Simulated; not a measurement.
Results of a calculation; reference values are marked as such.
The calcium ion Ca3+, configuration [Ne] 3s2 3p5. Level of theory: scalar-relativistic Kohn-Sham, PBE, spin-polarised, spherical densities, finite nucleus; open shells are filled with parallel spins first; Fermi nuclear charge, rms radius 3.4776 fm (a radial shooting solver on a logarithmic mesh with Libxc functionals).

Local quantities along the radius. ELF = 1/(1 + alpha^2) is the electron localisation function; alpha = (tau - tau_W)/tau_unif compares the Pauli kinetic energy density with that of the uniform gas (summed over spins); -r V(r) is the screened charge that the Kohn-Sham potential of spin up presents (atomic units); 4 pi r^2 rho is in e/bohr; s = |grad rho|/(2 (3 pi^2)^(1/3) rho^(4/3)) is the reduced gradient. tau is taken from the large components.

r (bohr),ELF,alpha,-r V(r),4 pi r^2 rho,s
0.00282,1.000,0.01309,19.86,0.5083,0.4480
0.003613,1.000,0.01342,19.81,0.8044,0.4376
0.004593,1.000,0.01397,19.75,1.243,0.4318
0.005839,1.000,0.01480,19.67,1.902,0.4298
0.007483,1.000,0.01607,19.56,2.909,0.4318
0.009513,1.000,0.01787,19.43,4.312,0.4377
0.01209,1.000,0.02052,19.27,6.254,0.4481
0.0155,0.999,0.02470,19.06,8.918,0.4645
0.0197,0.999,0.03113,18.80,12.13,0.4871
0.02525,0.998,0.04229,18.46,15.90,0.5196
0.03209,0.996,0.06174,18.06,19.52,0.5627
0.0408,0.990,0.09954,17.58,22.35,0.6202
0.05228,0.967,0.1841,16.98,23.54,0.6965
0.06646,0.877,0.3750,16.30,22.54,0.7780
0.08517,0.595,0.8258,15.48,19.84,0.8226
0.1083,0.307,1.503,14.56,17.44,0.7188
0.1376,0.270,1.643,13.55,17.39,0.4572
0.1764,0.491,1.019,12.47,20.42,0.2969
0.2242,0.749,0.5795,11.35,23.91,0.3402
0.285,0.849,0.4223,10.18,23.95,0.4875
0.3653,0.819,0.4701,8.987,18.53,0.7213
0.4643,0.485,1.031,7.880,11.05,0.9922
0.595,0.114,2.783,6.766,6.326,0.8136
0.7564,0.306,1.507,5.984,6.201,0.2700
0.9616,0.803,0.4960,5.261,7.216,0.3671
1.232,0.882,0.3658,4.582,6.083,0.6859
1.567,0.816,0.4752,4.050,3.348,1.174
1.991,0.561,0.8843,3.668,1.158,2.118
2.552,0.145,2.426,3.507,0.2241,4.477
3.244,0.010,9.818,3.322,0.02384,11.38
4.157,0.000,71.85,3.127,0.001005,39.14

On this mesh the ELF has minima near r = 0.12, 0.60 bohr, which separate the shells, and maxima near 0.32 (0.85), 1.2 (0.88).

The calculation behind this took 0.18 s of wall time on one thread (processor not recorded).
